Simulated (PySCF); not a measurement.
Structure elucidation problem

Molecular formula: C9H13BO2. Simulated spectra:

¹H NMR (400 MHz, computed): δ 7.65 (d, J = 4.3 Hz, 1H), 5.61 (d, J = 4.3 Hz, 1H), 3.74 (br, 2H), 1.30 (s, 9H).

¹³C{¹H} NMR (computed): δ 184.8, 175.8, 120.6, 111.2, 82.8, 31.6, 28.9.

All values are calculated (PySCF 2.14): PBE0-D3(BJ)/def2-SVP structure, J couplings at B3LYP/pcJ-1 (spin–dipole term only in couplings to heteroatoms), shielding tensors at PBE0/pcSseg-1 (GIAO). In vacuum, rapidly exchanging positions averaged, one conformer, non-relativistic.

Shifts are taken against calculated references (same method and geometry level): TMS for ¹H and ¹³C.

Problem. What is the structure?

Solution. 
1. 7 carbon signals for 9 carbons: some carbons are equivalent by symmetry or fast rotation.
2. Carbon types of the structure: 4 × C, 2 × CH, 3 × CH3, leaving 2 H on heteroatoms.
3. δC 184.8: aldehyde carbonyl carbon; the double bond to the heteroatom, with no lone-pair donor beside it, deshields it most.
4. δC 175.8: alkene carbon bearing oxygen; an sp2 carbon further deshielded by the attached heteroatom.
5. δC 120.6, 82.8: alkyne carbon.
6. δC 111.2: β carbon of an enol-ether or enamine type C=C; the O or N lone pair pushes π density onto this β carbon and shields it.
7. δC 31.6: methyl carbon; a saturated carbon with 1 carbon neighbour and no heteroatom attached.
8. δC 28.9: propargylic quaternary sp3 carbon; a saturated carbon with 4 carbon neighbours and no heteroatom attached.
9. δH 5.61: hydrogen on a β carbon of an enol-ether or enamine type C=C; attached to an sp2 carbon and in the plane of the double bond.
10. The protons at 5.61 and 7.65 share a coupling of 4.3 Hz (vicinal).

Structure: `CC(C)(C)C#CC1=CC=[O+][BH2-]O1`.

The data come from this structure; uniqueness wasn't tested.

Hydrogens on boron are broadened and split by ¹¹B (spin 3/2, 80 %) and 10B (spin 3). Splittings below 1 Hz are ignored in the labels, and close J values are merged. Unscaled 3J(H,H) at this level run about 10 % above measured values. Shifts are as computed. Against solution values, carbons near 30 ppm lie about +2 ppm off and those near 130 ppm about +5 ppm (rms about the fit 1.9 ppm; single classes can miss by 10 ppm). Of 1328 compounds with measured shifts, 309 miss one by over three times the rms of a fit or turn the order of signals round; such compounds aren't used in these exercises. Signals without a measured value on file couldn't be tested in this way; 1H shifts scatter by 0.2 ppm about their fit, and single ones miss by 0.5 ppm.

Wall times with 25 atoms in the input: PBE0/pcSseg-1 NMR shielding, 42 s; B3LYP/pcJ-1 indirect spin-spin coupling, 2.1 min. They ran on 2 threads of AMD EPYC 7B13. This isn't a like-for-like benchmark. The hosts were shared, so the times are rough.
